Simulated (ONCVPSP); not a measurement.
## Building the ONCV potential for nobelium (No) (PBEsol, scalar-relativistic).

| Item | Value |
| --- | --- |
| Element | nobelium (No) |
| Generator | ONCVPSP 4.0.1 |
| Type | optimised norm-conserving Vanderbilt (ONCV) |
| Functional | PBEsol |
| Relativity | scalar-relativistic |
| Frozen core | [Xe] 4f14 5d10 5f13 |
| Valence charge | 11 |
| Reference configuration | 6s2 6p6 6d1 7s2 |
| Partial waves | 6s+7s: rc 2.05 bohr, ncon 3, nbas 6, qcut 4.6 1/bohr, 2 projectors; 6p: rc 2.25 bohr, ncon 4, nbas 7, qcut 5.9 1/bohr, 2 projectors, debl 3.7 Ha; 6d: rc 3.95 bohr, ncon 4, nbas 9, qcut 3.7 1/bohr, 2 projectors, debl 1.5 Ha |
| Local potential | polynomial inside 1.70 bohr (lpopt 5, dvloc0 1 Ha) |
| Core correction | Teter function fitted to the true core (icmod 2), fcfact 0.6 |

All-electron outer shells of the reference configuration (PBEsol, scalar-relativistic, ld1.x):

```json
{"shell": "6s", "level (eV)": "-68.77", "outermost node (bohr)": "0.64", "outermost maximum (bohr)": "1.09"}
{"shell": "6p", "level (eV)": "-29.29", "outermost node (bohr)": "0.73", "outermost maximum (bohr)": "1.33"}
{"shell": "5f", "level (eV)": "-11.04", "outermost node (bohr)": "0.36", "outermost maximum (bohr)": "0.78"}
{"shell": "7s", "level (eV)": "-5.10", "outermost node (bohr)": "1.43", "outermost maximum (bohr)": "2.93"}
{"shell": "6d", "level (eV)": "-1.41", "outermost node (bohr)": "0.87", "outermost maximum (bohr)": "2.12"}
```

(1) Estimate the cutoffs (Ha) at which the residual kinetic energy of the hardest occupied pseudo-wave falls to 1 and 0.1 mHa per electron.

(2) What does a ghost test show?

Results:

(1) 8.1 Ha and 14 Ha.

(2) No bound ghost flagged; no localised positive-energy state flagged.

Its largest configuration-test error is -8.2 meV (6s2 6p6 6d1 7s1). 2 of 4 tests not solved or not reliable.

Cost: the ONCVPSP run behind this took 4.3 s on one thread (processor not recorded).
